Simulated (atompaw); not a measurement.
## Gd (Z = 64): PAW (atompaw) pseudisation with PBE, scalar-relativistic reference atom.

atompaw 4.2.0.5 was run on this input:

```
Gd 64
GGA-PBE scalarrelativistic loggrid 2001 logderivrange -6 5 276
6 6 5 4 0 0
6 0 1
6 1 0
5 2 1
4 3 7
0 0 0
c
c
c
c
v
v
c
c
c
v
v
c
c
v
v
3
3.00 2.65 2.95 2.15
n
n
y
0.75
n
y
-0.75
n
custom rrkj gramschmidtortho sinc
bessel
1.60
3.00
2.05
3.00
3.00
3.00
0.95
0.95
PWSCFOUT
UPFDX 0.0125d0 UPFXMIN -7.d0 UPFZMESH 64.d0
END
```

Command:

```bash
atompaw < Gd.input > Gd.log
```

Output (summary file):

```
Completed calculations for Gd (AE)

 Exchange-correlation type: GGA, Perdew-Burke-Ernzerhof

 Radial integration grid is logarithmic
 r0 =   1.0575335E-04 h =   6.7682145E-03   n =      2001 rmax =   8.0000000E+01

 Scalar relativistic calculation

 AEatom converged in  37 iterations
   nz     =  64.00
   delta  =       1.275050363207E-15

 All Electron Orbital energies:
  n  l      occupancy      energy
  1  0      2.0000000E+00 -3.6831154E+03
  2  0      2.0000000E+00 -6.0851857E+02
  3  0      2.0000000E+00 -1.3526670E+02
  4  0      2.0000000E+00 -2.7619079E+01
  5  0      2.0000000E+00 -4.1218129E+00
  6  0      1.0000000E+00 -6.8176384E-01
  2  1      6.0000000E+00 -5.4152948E+02
  3  1      6.0000000E+00 -1.1451769E+02
  4  1      6.0000000E+00 -2.0780406E+01
  5  1      6.0000000E+00 -2.4692707E+00
  6  1      0.0000000E+00 -4.2135500E-01
  3  2      1.0000000E+01 -8.7142691E+01
  4  2      1.0000000E+01 -1.1322917E+01
  5  2      1.0000000E+00 -6.1765588E-01
  4  3      7.0000000E+00 -1.1047086E+00

 Total energy
   Total                    :   -22541.75123717269162

 ---
 Completed calculations for Gd (SC)

 Exchange-correlation type: GGA, Perdew-Burke-Ernzerhof

 Radial integration grid is logarithmic
 r0 =   1.0575335E-04 h =   6.7682145E-03   n =      2001 rmax =   8.0000000E+01

 Scalar relativistic calculation

 SCatom converged in   4 iterations
   nz     =  64.00
   delta  =       4.874407561207E-15

 Valence Electron Orbital energies:
  n  l      occupancy      energy
   5  0      2.0000000E+00 -4.1218129E+00
   6  0      1.0000000E+00 -6.8176384E-01
   5  1      6.0000000E+00 -2.4692707E+00
   6  1      0.0000000E+00 -4.2135500E-01
   5  2      1.0000000E+00 -6.1765588E-01
   4  3      7.0000000E+00 -1.1047086E+00

 Total energy
   Total                    :   -22541.75123720367992
   Valence                  :     -682.46623848330046

 PAW parameters:
       lmax =            3
         rc =    3.0023901880053487
        irc =         1516
   rc_shape =    2.6580061558359493
    rc_vloc =    2.9620209588826687
    rc_core =    2.1549172817229345
   Vloc: truncated form - Vps(r)=A.sin(qr)/r for r<rc
   Projector type: RRKJ pseudization + Gram-Schmidt ortho.
   Sinc^2 compensation charge shape zeroed at   2.6580E+00

 Number of basis functions     8
 No.   n  nodes  l      Energy         Cp coeff         Occ
  1    5    4    0   -0.4121813E+01  0.1000000E+01  0.2000000E+01
  2    6    5    0   -0.6817638E+00  0.6813771E+00  0.1000000E+01
  3    5    3    1   -0.2469271E+01  0.1000000E+01  0.6000000E+01
  4    6    4    1   -0.4213550E+00  0.1071762E+01  0.0000000E+00
  5    5    2    2   -0.6176559E+00  0.1000000E+01  0.1000000E+01
  6  999    3    2    0.7500000E+00  0.5241122E+00  0.0000000E+00
  7    4    0    3   -0.1104709E+01  0.1000000E+01  0.7000000E+01
  8  999    1    3   -0.7500000E+00  0.1514968E-01  0.0000000E+00

 Eigenvalues of overlap operator (in the basis of projectors):
    1        1.44682595E-01
    2        2.61053377E-01
    3        2.89616499E-01
    4        4.74029827E-01
    5        2.09565240E+00
    6        4.51289715E+00
    7        1.06733889E+01
    8        1.82868061E+02

 Orbital leakage outside PAW augmentation regions
   orb  is_core?  %out_of_sphere
   1 0    T           0.00
   2 0    T           0.00
   3 0    T           0.00
   4 0    T           0.00
   5 0    F           0.27
   6 0    F          69.36
   2 1    T           0.00
   3 1    T          -0.00
   4 1    T           0.00
   5 1    F           1.69
   6 1    F          88.35
   3 2    T           0.00
   4 2    T           0.00
   5 2    F          28.65
   4 3    F           0.39

 Summary of PAW energies
   Total valence energy     :   -682.46623845067825
   Smooth energy            :    138.82182058867619
   One center               :   -821.28805903935449
   Smooth kinetic           :    141.00114201729050
   Vloc energy              :     17.88063253752001
   Smooth exch-corr         :    -22.81255517898117
   One-center xc            :   -473.91514459935297
```

The run took about 16 s on one core of a shared server CPU.
